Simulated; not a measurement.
Geometry optimisation, DFT PBE-D3(BJ), scalar-relativistic, plane waves, PAW.

The input (input.yaml):

```yaml
accuracy: low
crystal:
  lattice:
    - [8.987637, 0.0, 0.0]
    - [0.0, 8.987637, 0.0]
    - [0.0, 0.0, 8.987637]
  atoms:
    - { symbol: C, position: [0.0160244, 0.9958436, 0.9627347] }
    - { symbol: O, position: [0.0304936, 0.9217434, 0.8555057] }
    - { symbol: O, position: [0.0015552, 1.0699438, 1.0699638] }
    - { symbol: C, position: [0.5298072, 0.447836, 0.3606069] }
    - { symbol: O, position: [0.6259589, 0.4206751, 0.2756634] }
    - { symbol: O, position: [0.4336555, 0.474997, 0.4455503] }
    - { symbol: C, position: [0.130104, 0.4918424, 0.4974585] }
    - { symbol: O, position: [0.1341703, 0.4800979, 0.6280104] }
    - { symbol: O, position: [0.1260377, 0.5035869, 0.3669066] }
    - { symbol: C, position: [0.8283297, 0.2900526, 0.9767146] }
    - { symbol: O, position: [0.7966072, 0.2130874, 0.8753819] }
    - { symbol: O, position: [0.8600522, 0.3670177, 1.0780473] }
    - { symbol: C, position: [0.0921271, 0.7973656, 0.1977556] }
    - { symbol: O, position: [0.0342693, 0.8263483, 0.3118203] }
    - { symbol: O, position: [0.1499849, 0.7683828, 0.083691] }
    - { symbol: C, position: [0.6143709, 0.037524, 0.393841] }
    - { symbol: O, position: [0.5074905, 0.0821335, 0.33232] }
    - { symbol: O, position: [0.7212514, -0.0070855, 0.4553619] }
    - { symbol: C, position: [0.5249808, 0.042673, 0.9254352] }
    - { symbol: O, position: [0.5615765, 0.0202561, 1.0493565] }
    - { symbol: O, position: [0.4883851, 0.0650898, 0.8015138] }
    - { symbol: C, position: [0.3428829, 0.2485473, 0.6624445] }
    - { symbol: O, position: [0.2882772, 0.2905024, 0.7740521] }
    - { symbol: O, position: [0.3974886, 0.2065922, 0.550837] }
    - { symbol: C, position: [0.6593511, 0.5588259, 0.8353004] }
    - { symbol: O, position: [0.7887445, 0.5712969, 0.8526238] }
    - { symbol: O, position: [0.5299578, 0.5463548, 0.817977] }
    - { symbol: C, position: [0.2584308, 0.8256471, 0.4894866] }
    - { symbol: O, position: [0.1693482, 0.864659, 0.5774674] }
    - { symbol: O, position: [0.3475133, 0.7866352, 0.4015058] }
basis:
  ecutwfc: 420.0
kpoints:
  mp_grid: { grid: [1, 1, 1] }
hamiltonian:
  xc: pbe
  dispersion: d3bj
scf:
  occupations: { method: fermi_dirac, width: 0.02 }
  lower_state_search: "off"
relax:
  f_tol: 0.3
  max_steps: 15
  adjacent_minimum: "off"
output:
  write_density: true
  write_potential: true
  elf: true
  volumetric_format: npy
```

Command:

```bash
$ dft run input.yaml --threads 1 --pin off --max-ram 3072MiB --backend cpu --events-out ev --progress --plain --runs-dir out
```

Q: Where does it end, and by what steps?

A: It did not converge within its limit. Limits of this set-up: coarse k mesh, low accuracy level. After 14 steps the energy has fallen by 1.588 eV; O17 moved furthest, 1.69 Å.

```tsv
step	energy less start (eV)	largest force component (eV/Å)	accepted
0	0.0000	1.139	yes
1	-0.6457	0.626	yes
2	-0.9093	0.658	yes
3	-1.0829	0.741	yes
4	-1.1910	0.468	yes
5	-1.2756	0.510	yes
6	-1.3430	0.700	yes
7	-1.3988	0.662	yes
8	-1.4481	0.611	yes
9	-1.4839	0.593	yes
10	-1.5094	0.645	yes
11	-1.5295	0.742	yes
12	-1.5516	0.577	yes
13	-1.5747	0.504	yes
14	-1.5876	0.743	yes
```

```xyz
30
Lattice="8.9876 0.0000 0.0000 0.0000 8.9876 0.0000 0.0000 0.0000 8.9876" Properties=species:S:1:pos:R:3
C -0.204 9.147 8.577
O -0.457 8.906 7.460
O 0.041 9.389 9.696
C 4.853 4.793 2.818
O 4.856 4.636 1.657
O 4.855 4.957 3.978
C 1.222 3.866 4.044
O 0.546 3.801 5.006
O 1.897 3.932 3.079
C 7.479 3.457 9.383
O 6.932 2.783 8.598
O 8.027 4.127 10.168
C 0.999 6.607 1.712
O 0.409 6.681 2.722
O 1.588 6.538 0.702
C 6.134 0.664 3.337
O 5.929 1.726 2.876
O 6.344 -0.391 3.802
C 5.386 -0.209 8.304
O 5.885 -0.452 9.335
O 4.887 0.032 7.274
C 2.486 1.666 6.528
O 2.148 1.718 7.646
O 2.818 1.610 5.406
C 4.669 5.035 7.297
O 5.537 5.777 7.565
O 3.801 4.299 7.029
C 2.895 7.538 4.639
O 2.541 7.285 5.734
O 3.250 7.784 3.542
```

Run time: 110 s on 1 thread of Arm Neoverse V1, with other jobs on the host, peak memory 0.58 GiB.
